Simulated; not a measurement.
Task: The astatine ion At82+, [He] 2s1. Calculated with a radial shooting solver on a logarithmic mesh with Libxc functionals: non-relativistic Kohn-Sham, exchange-only PBE, spin-polarised, spherical densities, point nucleus. Every spin shell is full or empty, so the densities are truly spherical. Functionals are evaluated on that one density, not self-consistently. Rank these orbital-free kinetic functionals by their error against the exact value of the orbitals, and give that value: Thomas-Fermi, von Weizsacker, TF + vW, TF + vW/9, TF + vW/5, LC94, APBEK, Perdew 92, Pearson, LKT, PG1, DePristo-Kress, Ernzerhof.

Result: Exact: 8040.69 hartree. From best to worst, with 100 (|E| - |E exact|)/|E exact| (equal figures are ties): APBEK +0.03, LC94 +0.08, DePristo-Kress -0.20, TF + vW/9 +0.28, Perdew 92 +0.30, Ernzerhof +3.10, Pearson -4.13, von Weizsacker -7.76, TF + vW/5 +8.48, Thomas-Fermi -9.97, PG1 +47.11, LKT +54.25, TF + vW +82.27.

Timing: the run behind this took 0.06 s of wall time on one thread (processor not recorded).
